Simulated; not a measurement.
Reactions of CH₆F₂SiSn (`F[SiH2][CH2][SnH2][F]`).

Gas-phase electronic energies from the program, PBE0-D4/def2-TZVP geometries. CCSD(T)/CBS adds triple-zeta CCSD(T) − MP2 to the extrapolated MP2 energy (def2 sets, frozen cores). This one scheme is used for every species. Functionals use def2-TZVPP. B3LYP here is the variant with VWN-RPA as its local correlation; programs differ in this. Elements past krypton have def2 core potentials. For Ga, Sn outer-core shells are correlated without core-valence functions, which leaves a few kJ/mol of doubt a bond. Scalar relativity is left out up to krypton. One conformer a species, not always the lowest.

```csv
reaction,CCSD(T)/CBS(def2) (kJ/mol)
`F[SiH2][CH2][SnH2][F]` → `F[SiH2][CH](F)[SnH3]`,208
`F[SiH2][CH2][SnH2][F]` + `OCO` → `OCO[SiH2]F` + `[CH3][SnH2][F]`,-90
`F[SiH2][CH2][SnH2][F]` + `SS` → `F[SiH2]SS` + `[CH3][SnH2][F]`,-48
`F[SiH2][CH2][SnH2][F]` + H₂O → `[OH][SnH2][F]` + `C[SiH2]F`,-24
`F[SiH2][CH2][SnH2][F]` + HCl → `[F][SnH2][CH2]Cl` + `F[SiH3]`,?
`F[SiH2][CH2][SnH2][F]` + `C[SiH2]N` → `C[SiH2]N[SiH2]F` + `[CH3][SnH2][F]`,-69
`F[SiH2][CH2][SnH2][F]` + `FCF` → `F[CH2][SnH2][F]` + `FC[SiH2]F`,109
`F[SiH2][CH2][SnH2][F]` + H₂S → `F[SiH2]CS` + `[F][SnH3]`,67
`F[SiH2][CH2][SnH2][F]` + `[BH2][GaH2]` → `[BH2][GaH][CH2][SiH2]F` + `[F][SnH3]`,?
`F[SiH2][CH2][SnH2][F]` + `O[SiH3]` → `[OH][SnH2][F]` + `F[SiH2]C[SiH3]`,?
```

(1) Fill in the missing values. (Best estimate.)

Largest T1 diagnostic: 0.014, for `[OH][SnH2][F]`.

Results:

(1) The calculation gave: `F[SiH2][CH2][SnH2][F]` + HCl → `[F][SnH2][CH2]Cl` + `F[SiH3]`: +97.9 kJ/mol; `F[SiH2][CH2][SnH2][F]` + `[BH2][GaH2]` → `[BH2][GaH][CH2][SiH2]F` + `[F][SnH3]`: -3.9 kJ/mol; `F[SiH2][CH2][SnH2][F]` + `O[SiH3]` → `[OH][SnH2][F]` + `F[SiH2]C[SiH3]`: +55.5 kJ/mol.

Wall times of runs on species here (2 to 13 atoms): PBE0-D4/def2-TZVPP single point (25 runs), 0.2 to 6 s each; PBE0-D4/def2-TZVP vibrational analysis (18 runs), 0.8 s to 1.8 min each. They ran on 2 to 4 threads of various AMD EPYC, Arm Neoverse and Intel Xeon processors (where recorded). Some hosts were shared, and the program was a development build.
